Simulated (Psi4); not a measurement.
NTi (SMILES [N]#[Ti]), doublet, geometry from GFN2-xTB (such geometries of metal compounds can be far from the true shape).

The Psi4 input:
```
memory 2 GB

molecule {
0 2
Ti   -0.00000000   -0.00000000   -0.41370624
N     0.00000000    0.00000000    1.30021962
}

set {
  basis cc-pvdz
  reference uks
}

energy('b3lyp')
print_variables()
```

Q: What does this run give for the total energy, <S^2>?

A: 
```yaml
total_energy: -904.1260 Eh
"<S^2>": 0.792
```

These values belong to the state on which the SCF converged, an excited one: its unpaired electron sits in a δ orbital of Ti 3d (²Δ), while the molecule's ground state is ²Σ⁺, with that electron in a σ orbital.
